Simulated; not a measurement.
CH5AlClN, singlet: a trajectory.

Input (in.yaml):

```yaml
crystal:
  periodic: [false, false, false]
  atoms:
    - {symbol: Al, position_ang: [-0.852341, -0.093600, -0.733295]}
    - {symbol: C, position_ang: [0.721674, 0.638532, 0.546372]}
    - {symbol: N, position_ang: [-0.528425, -1.660812, -0.233384]}
    - {symbol: H, position_ang: [0.380622, -0.586469, 0.416409]}
    - {symbol: Cl, position_ang: [-1.741429, 1.508869, -1.732986]}
    - {symbol: H, position_ang: [0.087943, 1.329391, 1.109493]}
    - {symbol: H, position_ang: [1.233722, 1.171741, -0.260235]}
    - {symbol: H, position_ang: [1.506113, 0.313008, 1.234493]}
    - {symbol: H, position_ang: [-0.807778, -2.620761, -0.346968]}
basis:
  gaussian: {orbitals: STO-3G}
hamiltonian: {xc: r2scan, dispersion: d4}
md: {n_steps: 40, timestep: 0.5, temperature: 1000, ensemble: nvt_nose_hoover, seed: 480, initial_velocities: maxwell_boltzmann}
```

Run by:

```bash
dft run in.yaml --threads 4 --pin off --events-out ev --progress --plain --max-ram 9574MiB
```

The run's output:

```
Functional definition: r2SCAN
  name "r2SCAN"
  cite "Furness, Kaplan, Ning, Perdew & Sun, J. Phys. Chem. Lett. 11, 8208 (2020) doi:10.1021/acs.jpclett.0c02405"
  cite "Furness, Kaplan, Ning, Perdew & Sun, J. Phys. Chem. Lett. 11, 9248 (2020) doi:10.1021/acs.jpclett.0c03077"
  parent r2scan
  parameter k0 = 0.174
  parameter k1 = 0.065
  parameter a1 = 4.9479
  exchange = r2scan_x(k0 = k0, k1 = k1, a1 = a1)
  correlation = r2scan_c
442 factors; integrals over basis functions are off by at most 2.4e-5 eV
mean field evaluation 1: about -21468.2746 eV, gradient 4.5e1 eV
mean field evaluation 2: about -21393.4997 eV, gradient 1.3e2 eV
mean field evaluation 4: about -21476.2491 eV, gradient 4.1e0 eV
mean field evaluation 8: about -21476.2673 eV, gradient 1.4e-1 eV
mean field -21476.26730863 eV, -789.2382664552 hartree, gradient 9.0e-6 eV, S^2 0.000000; 0 other end points of the search recorded, 0 dependent functions left out
the calculation of the forces begins
reference -21476.26731420 eV, -789.2382666601 hartree; 24, 24 occupied and 9, 9 virtual orbitals, 442 factors
md step     0: t =     0.00 fs  T =  1000.0 K  F+E_penalty+E_count = -21476.30956788 eV  E_kin = 0.904820 eV  conserved = -21475.40474789 eV  (23 SCF iters)
md step     1: t =     0.50 fs  T =   957.4 K  F+E_penalty+E_count = -21476.27019503 eV  E_kin = 0.866299 eV  conserved = -21475.40389629 eV  (26 SCF iters, 3 dispersion substeps)
md step     2: t =     1.00 fs  T =   902.7 K  F+E_penalty+E_count = -21476.21986033 eV  E_kin = 0.816779 eV  conserved = -21475.40308388 eV  (26 SCF iters, 3 dispersion substeps)
md step     3: t =     1.50 fs  T =   849.1 K  F+E_penalty+E_count = -21476.17100586 eV  E_kin = 0.768310 eV  conserved = -21475.40270404 eV  (26 SCF iters, 3 dispersion substeps)
md step     4: t =     2.00 fs  T =   804.0 K  F+E_penalty+E_count = -21476.13001928 eV  E_kin = 0.727470 eV  conserved = -21475.40256813 eV  (26 SCF iters, 3 dispersion substeps)
md step     5: t =     2.50 fs  T =   770.6 K  F+E_penalty+E_count = -21476.09952585 eV  E_kin = 0.697262 eV  conserved = -21475.40230056 eV  (26 SCF iters, 3 dispersion substeps)
md step     6: t =     3.00 fs  T =   753.7 K  F+E_penalty+E_count = -21476.08367636 eV  E_kin = 0.681970 eV  conserved = -21475.40176812 eV  (26 SCF iters, 3 dispersion substeps)
md step     7: t =     3.50 fs  T =   761.7 K  F+E_penalty+E_count = -21476.09024668 eV  E_kin = 0.689204 eV  conserved = -21475.40113690 eV  (25 SCF iters, 3 dispersion substeps)
md step     8: t =     4.00 fs  T =   804.4 K  F+E_penalty+E_count = -21476.12839456 eV  E_kin = 0.727853 eV  conserved = -21475.40067836 eV  (25 SCF iters, 3 dispersion substeps)
md step     9: t =     4.50 fs  T =   888.9 K  F+E_penalty+E_count = -21476.20472506 eV  E_kin = 0.804336 eV  conserved = -21475.40057884 eV  (25 SCF iters, 3 dispersion substeps)
md step    10: t =     5.00 fs  T =  1016.8 K  F+E_penalty+E_count = -21476.32057383 eV  E_kin = 0.919982 eV  conserved = -21475.40084571 eV  (25 SCF iters, 3 dispersion substeps)
md step    11: t =     5.50 fs  T =  1183.8 K  F+E_penalty+E_count = -21476.47206525 eV  E_kin = 1.071089 eV  conserved = -21475.40130351 eV  (25 SCF iters, 3 dispersion substeps)
md step    12: t =     6.00 fs  T =  1383.4 K  F+E_penalty+E_count = -21476.65301839 eV  E_kin = 1.251741 eV  conserved = -21475.40167926 eV  (25 SCF iters, 3 dispersion substeps)
md step    13: t =     6.50 fs  T =  1611.2 K  F+E_penalty+E_count = -21476.85922036 eV  E_kin = 1.457848 eV  conserved = -21475.40183362 eV  (26 SCF iters, 3 dispersion substeps)
md step    14: t =     7.00 fs  T =  1866.6 K  F+E_penalty+E_count = -21477.09056916 eV  E_kin = 1.688944 eV  conserved = -21475.40210758 eV  (26 SCF iters, 3 dispersion substeps)
md step    15: t =     7.50 fs  T =  2147.8 K  F+E_penalty+E_count = -21477.34632841 eV  E_kin = 1.943363 eV  conserved = -21475.40339316 eV  (25 SCF iters, 3 dispersion substeps)
md step    16: t =     8.00 fs  T =  2438.9 K  F+E_penalty+E_count = -21477.61285943 eV  E_kin = 2.206762 eV  conserved = -21475.40634297 eV  (25 SCF iters, 3 dispersion substeps)
md step    17: t =     8.50 fs  T =  2703.3 K  F+E_penalty+E_count = -21477.85574435 eV  E_kin = 2.446017 eV  conserved = -21475.40960169 eV  (25 SCF iters, 3 dispersion substeps)
md step    18: t =     9.00 fs  T =  2905.1 K  F+E_penalty+E_count = -21478.03893265 eV  E_kin = 2.628592 eV  conserved = -21475.40959455 eV  (22 SCF iters, 3 dispersion substeps)
md step    19: t =     9.50 fs  T =  3052.3 K  F+E_penalty+E_count = -21478.16902203 eV  E_kin = 2.761746 eV  conserved = -21475.40561562 eV  (25 SCF iters, 3 dispersion substeps)
md step    20: t =    10.00 fs  T =  3197.7 K  F+E_penalty+E_count = -21478.29986486 eV  E_kin = 2.893359 eV  conserved = -21475.40359580 eV  (25 SCF iters, 3 dispersion substeps)
md step    21: t =    10.50 fs  T =  3364.2 K  F+E_penalty+E_count = -21478.45660142 eV  E_kin = 3.044016 eV  conserved = -21475.40803620 eV  (24 SCF iters, 3 dispersion substeps)
md step    22: t =    11.00 fs  T =  3493.8 K  F+E_penalty+E_count = -21478.58188318 eV  E_kin = 3.161269 eV  conserved = -21475.41398407 eV  (24 SCF iters, 3 dispersion substeps)
md step    23: t =    11.50 fs  T =  3506.2 K  F+E_penalty+E_count = -21478.59697658 eV  E_kin = 3.172439 eV  conserved = -21475.41539253 eV  (24 SCF iters, 3 dispersion substeps)
md step    24: t =    12.00 fs  T =  3379.4 K  F+E_penalty+E_count = -21478.48198337 eV  E_kin = 3.057724 eV  conserved = -21475.41225253 eV  (24 SCF iters, 3 dispersion substeps)
md step    25: t =    12.50 fs  T =  3160.1 K  F+E_penalty+E_count = -21478.28178638 eV  E_kin = 2.859277 eV  conserved = -21475.40743342 eV  (24 SCF iters, 3 dispersion substeps)
md step    26: t =    13.00 fs  T =  2925.5 K  F+E_penalty+E_count = -21478.06839905 eV  E_kin = 2.647053 eV  conserved = -21475.40311616 eV  (24 SCF iters, 3 dispersion substeps)
md step    27: t =    13.50 fs  T =  2748.6 K  F+E_penalty+E_count = -21477.90860798 eV  E_kin = 2.487009 eV  conserved = -21475.40017681 eV  (25 SCF iters, 3 dispersion substeps)
md step    28: t =    14.00 fs  T =  2681.0 K  F+E_penalty+E_count = -21477.84922875 eV  E_kin = 2.425797 eV  conserved = -21475.39873599 eV  (25 SCF iters, 3 dispersion substeps)
md step    29: t =    14.50 fs  T =  2748.6 K  F+E_penalty+E_count = -21477.91384146 eV  E_kin = 2.486999 eV  conserved = -21475.39866009 eV  (25 SCF iters, 3 dispersion substeps)
md step    30: t =    15.00 fs  T =  2953.2 K  F+E_penalty+E_count = -21478.10400661 eV  E_kin = 2.672120 eV  conserved = -21475.39981173 eV  (25 SCF iters, 3 dispersion substeps)
md step    31: t =    15.50 fs  T =  3274.0 K  F+E_penalty+E_count = -21478.40115335 eV  E_kin = 2.962416 eV  conserved = -21475.40212967 eV  (26 SCF iters, 3 dispersion substeps)
md step    32: t =    16.00 fs  T =  3669.3 K  F+E_penalty+E_count = -21478.76777072 eV  E_kin = 3.320099 eV  conserved = -21475.40564548 eV  (25 SCF iters, 3 dispersion substeps)
md step    33: t =    16.50 fs  T =  4076.8 K  F+E_penalty+E_count = -21479.14775822 eV  E_kin = 3.688810 eV  conserved = -21475.41040528 eV  (25 SCF iters, 3 dispersion substeps)
md step    34: t =    17.00 fs  T =  4415.3 K  F+E_penalty+E_count = -21479.46745813 eV  E_kin = 3.995021 eV  conserved = -21475.41615505 eV  (25 SCF iters, 3 dispersion substeps)
md step    35: t =    17.50 fs  T =  4594.5 K  F+E_penalty+E_count = -21479.64350846 eV  E_kin = 4.157157 eV  conserved = -21475.42116371 eV  (24 SCF iters, 3 dispersion substeps)
md step    36: t =    18.00 fs  T =  4551.4 K  F+E_penalty+E_count = -21479.61401003 eV  E_kin = 4.118192 eV  conserved = -21475.42085061 eV  (21 SCF iters, 3 dispersion substeps)
md step    37: t =    18.50 fs  T =  4322.5 K  F+E_penalty+E_count = -21479.40682999 eV  E_kin = 3.911064 eV  conserved = -21475.41059736 eV  (24 SCF iters, 3 dispersion substeps)
md step    38: t =    19.00 fs  T =  4086.2 K  F+E_penalty+E_count = -21479.19016962 eV  E_kin = 3.697285 eV  conserved = -21475.39741122 eV  (24 SCF iters, 3 dispersion substeps)
md step    39: t =    19.50 fs  T =  4033.5 K  F+E_penalty+E_count = -21479.15431385 eV  E_kin = 3.649623 eV  conserved = -21475.39868455 eV  (24 SCF iters, 3 dispersion substeps)
md step    40: t =    20.00 fs  T =  4144.5 K  F+E_penalty+E_count = -21479.27979378 eV  E_kin = 3.750016 eV  conserved = -21475.41258867 eV  (21 SCF iters, 3 dispersion substeps)
Total energy: -21479.27979942 eV, -789.3489734498 hartree
Atom 0 at    -0.804211    -0.006156    -0.635772 Å, force     2.333646    -2.600306     1.267796 eV/Å
Atom 1 at     0.539926     0.804245     0.318471 Å, force     1.647536    -1.353223     0.918186 eV/Å
Atom 2 at    -0.467959    -1.773275    -0.267066 Å, force    -6.073763     5.972018    -7.911147 eV/Å
Atom 3 at     0.027158    -2.105629     0.445043 Å, force     3.476959    -2.788767     5.234295 eV/Å
Atom 4 at    -1.717106     1.474547    -1.695978 Å, force    -1.457313     0.118116    -1.209053 eV/Å
Atom 5 at     0.629946     1.833468     0.547995 Å, force    -0.639685     1.500540     0.480711 eV/Å
Atom 6 at     1.565128     0.531172     0.047859 Å, force    -0.079338    -0.298358    -0.642742 eV/Å
Atom 7 at     0.407302     0.208830     1.223920 Å, force     0.285048     0.614765     1.036334 eV/Å
Atom 8 at    -1.047214    -2.406329    -0.839947 Å, force     0.506910    -1.164785     0.825620 eV/Å
Dipole moment:    -0.108813    -0.692125     0.178169 e Å

[the SCF lines of later steps are left out]
```

Hardware: 4 CPU threads of an Arm Neoverse V2, shared host. Wall time about 27 s.
